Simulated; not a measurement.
Q: These are the eigenvalues of the occupied orbitals of an atom or ion with whole-number occupations (eV). All-electron calculation, scalar-relativistic Kohn-Sham, PBE, spin-unpolarised, spherical densities, point nucleus. Program: a radial shooting solver on a logarithmic mesh with Libxc functionals.

orbital  eigenvalue
1s        -121520.3
2s        -26988.73
2p        -23315.30
3s        -10231.32
3p        -9185.576
3d        -8400.862
6d        -1948.476

Which element is it, and in what charge state? The configuration may be excited.

A: Z = 92, uranium, charge +69: U69+ in [Ar] 3d4 6d1. The list shows which subshells hold electrons but not how many an open one holds; the 1s level, -4465.8 hartree, gives Z - s = 94.5 by -(Z - s)^2/2, which with screening and relativity narrows Z to a few neighbours, and the depths of the outer levels then fix element, charge and occupations together.

Run time: the calculation behind this took 0.09 s on one thread (processor not recorded).
